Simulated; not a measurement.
Reactions of C$_{3}$H$_{7}$ClSi, SMILES `CC1C[SiH]1Cl`.

Calculated with an electronic-structure code (gas phase, PBE0-D4/def2-TZVP geometries, no zero-point term in ΔE). CCSD(T)/CBS is the MP2 limit (def2-TZVPP, def2-QZVPP) plus CCSD(T) − MP2 in def2-TZVPP, frozen cores. This one scheme is used for every species, atoms too. Functionals use def2-TZVPP. Open shells (•) are unrestricted, without spin–orbit coupling. Spin–orbit coupling would lower the free atoms: a little for C, Cl, Si. One conformer a species, not always the lowest.

```tsv
reaction	B2PLYP (eV)	r2SCAN-D4 (eV)	HF/CBS(def2) (eV)	PBE-D4 (eV)	CCSD(T)/CBS(def2) (eV)
`C[C@H]1C[Si@H]1Cl` + H₂ → `Cl[SiH]1CC1` + CH₄	-0.77	-0.71	-0.92	-0.66	-0.68
`C[C@H]1C[Si@H]1Cl` → `C[Si@H]1C[C@H]1Cl`	1.17	1.17	1.26	1.11	1.18
`C[C@H]1C[Si@H]1Cl` → `Cl[SiH]1CC1` + `[CH2]` (triplet)	4.41	4.29	2.96	4.60	4.53
`C[C@H]1C[Si@H]1Cl` → `C[Si]1(Cl)CC1`	-0.52	-0.54	-0.51	-0.50	-0.51
`C[C@H]1C[Si@H]1Cl` + `B1[NH][AlH][SiH2]1` → `C[N]1B[SiH2][AlH]1` + `Cl[SiH]1CC1`	0.31	0.32	0.31	0.30	0.34
`C[C@H]1C[Si@H]1Cl` + H–F → `C[C@@H]1C[Si@@H]1F` + HCl	-0.36	-0.31	-0.48	-0.22	-0.27
`C[C@H]1C[Si@H]1Cl` → `[SiH3]/C=C\CCl`	1.14	1.33	0.92	1.27	1.19
`C[C@H]1C[Si@H]1Cl` + H₂ → `CC1C[SiH2]1` + HCl	0.72	0.81	0.63	0.76	0.76
`C[C@H]1C[Si@H]1Cl` → 3 C• + Cl• + 7 H• + Si•	46.06	46.88	34.99	47.46	46.62
`C[C@H]1C[Si@H]1Cl` + H–F → `F[C@H]1C[Si@@H]1Cl` + CH₄	0.48	0.45	0.40	0.47	0.65
```

Largest T1 diagnostic: 0.015, for `B1[NH][AlH][SiH2]1`.

Wall-clock times of runs on species here (2 to 12 atoms): CCSD(T)/def2-QZVPP single point (5 runs), 0.15 to 5.5 s each on 2 threads; CCSD(T)/def2-TZVPP single point (15 runs), 0.1 s to 9.5 min each on 2 to 4 threads. They ran on various AMD EPYC, Arm Neoverse and Intel Xeon processors (where recorded). Some hosts were shared with other jobs. The program was a development build.
